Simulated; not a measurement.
`C=N[SiH](F)F` + NH₃ → `N[SiH](F)F` + `C=N`  (ligand exchange at the Si–N bond)

Program: an electronic-structure code. Geometries: PBE0-D4/def2-TZVP. ΔE: electronic, gas phase. CCSD(T)/CBS is the MP2 limit (def2-TZVPP, def2-QZVPP) plus CCSD(T) − MP2 in def2-TZVPP, frozen cores. This one scheme is used for every species. Functionals use def2-TZVPP. HSE06 is defined as in plane-wave codes. One conformer a species, not always the lowest.

**Question.** Is it downhill or uphill in electronic energy at CCSD(T)/CBS, and by how much? (Estimate.)

**Answer.** Computed: Downhill: ΔE = -5.0 kcal/mol.

**Question.** What do these levels give: r2SCAN-D4, HSE06-D4, B2PLYP, PBE-QIDH, revPBE, CCSD(T)/def2-SVP? (Estimate.)

**Answer.** The calculation gave: r2SCAN-D4 -4.7, HSE06-D4 -4.8, B2PLYP -4.9, PBE-QIDH -5.1, revPBE -4.7, CCSD(T)/def2-SVP -6.0 kcal/mol.

Largest T1 diagnostic among the species: 0.013.

Leaving LDA and LC-ωPBE aside and taking each functional with its dispersion term where it has one, the values, not all of them listed here, spread over 1.2 kcal/mol, from PBE-QIDH to BLYP-D4. At CCSD(T), def2-SVP lies −0.9 kcal/mol from the extrapolated value and def2-TZVPP −0.2 kcal/mol.

Wall times of runs on species here (4 to 8 atoms): BLYP-D4/def2-TZVPP single point (4 runs), 0.46 to 2.3 s each; PBE0-D4/def2-TZVP vibrational analysis (4 runs), 7.5 s to 2.3 min each. They ran on 2 threads of AMD EPYC 7R13 or Arm Neoverse V1 (where recorded). Some hosts were shared with other jobs. The program was a development build.
